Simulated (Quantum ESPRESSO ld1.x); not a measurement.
Results of a calculation; reference values are marked as such.
Species: U V. Configuration: [Rn] 7p2 (not the ground configuration). Level of theory: Dirac Kohn-Sham, PW91, spin-unpolarised, spherical densities, point nucleus; open shells are shared between the two j in proportion to 2j + 1 (ld1.x of Quantum ESPRESSO 7.5).

Radial electron density D(r) = 4 pi r^2 rho(r):

```
   r/bohr * D(r) (the largest magnitude, 178, reaches the edge; | marks zero)
0.0007453 |    *
 0.001018 |      *
 0.001402 |          *
 0.001915 |               *
 0.002617 |                     *
 0.003575 |                             *
 0.004884 |                                    *
 0.006726 |                                          *
 0.009189 |                                           *
  0.01255 |                                         *
  0.01715 |                                      *
  0.02343 |                                        *
  0.03226 |                                                  *
  0.04408 |                                                      *
  0.06022 |                                               *
  0.08227 |                                            *
   0.1133 |                                                    *
   0.1548 |                                           *
   0.2114 |                                *
   0.2889 |                                      *
   0.3946 |                          *
   0.5435 |             *
   0.7425 |          *
    1.014 |     *
    1.386 |  *
    1.893 | *
    2.607 *
    3.562 *
    4.866 *
    6.647 *
```

D(r) has 4 maxima, at r = 0.00883, 0.0420, 0.117, 0.291 bohr, and minima at 0.0180, 0.0741, 0.208 bohr, inside which lie 2.06, 10.89, 30.09 electrons.

Time and hardware: the calculation behind this took 0.85 s of wall time on one thread (processor not recorded).
